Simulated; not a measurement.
Species: the berkelium ion Bk+. Configuration: [Rn] 5f9 7s1.

Calculated with a radial shooting solver on a logarithmic mesh with Libxc functionals: non-relativistic Kohn-Sham, PBEsol, spin-unpolarised, spherical densities, point nucleus; relativity is left out, which matters for an element this heavy.

Energy parts (Ry):
total: -58197.6596
kinetic: 58185.5237
electron-nucleus: -138067.2252
Hartree: 22622.7575
exchange-correlation: -938.7155

Orbitals (lengths in bohr, moments of r in powers of bohr; r(max) is where P^2 peaks):
orbital  occ.  eigenvalue (Ry)   r(max)      <r^2>
1s          2        -8239.865  0.01035  0.0003245
2s          2        -1444.769  0.05592   0.004962
2p          6        -1400.500  0.04324   0.003637
3s          2        -370.4829   0.1506    0.02966
3p          6        -348.5487   0.1410    0.02698
3d         10        -307.5275   0.1096    0.02030
4s          2        -96.05848   0.3263     0.1308
4p          6        -85.73824   0.3225     0.1306
4d         10        -66.43157   0.3091     0.1278
4f         14        -39.51376   0.2593     0.1164
5s          2        -21.10981   0.6612     0.5378
5p          6        -16.97612   0.6785     0.5818
5d         10         -9.67654   0.7209     0.7106
5f          9         -1.25225   0.8582      1.527
6s          2         -3.16686    1.428      2.799
6p          6         -2.05128    1.569      3.615
7s          1         -0.56610    3.784      20.27

The highest occupied level is 7s at -7.702 eV. The density falls to 0.001 e/bohr^3 at r = 4.66 bohr. Summed over all electrons, <r^2> = 77.39 bohr^2, which gives a Langevin (diamagnetic) susceptibility term of -61.3 x 10^-6 cm^3/mol. Virial ratio -V/T = 2.00021. For comparison, the ionisation energy in NIST's Atomic Spectra Database is 11.9 eV (semi-empirical). In exact Kohn-Sham theory the highest level is minus the ionisation energy, but local and semilocal functionals leave it too shallow, through self-interaction and a potential that decays too fast; potentials with the right tail come closer. The electron density at the nucleus is 6.596e+05 e/bohr^3.

Beside tabulated values, note that spin-unpolarised runs miss the spin-polarisation part of the exchange energy of open shells.

The calculation behind this took 0.14 s (wall time) on one thread of Arm Neoverse V2. The host was shared, so the time is rough.
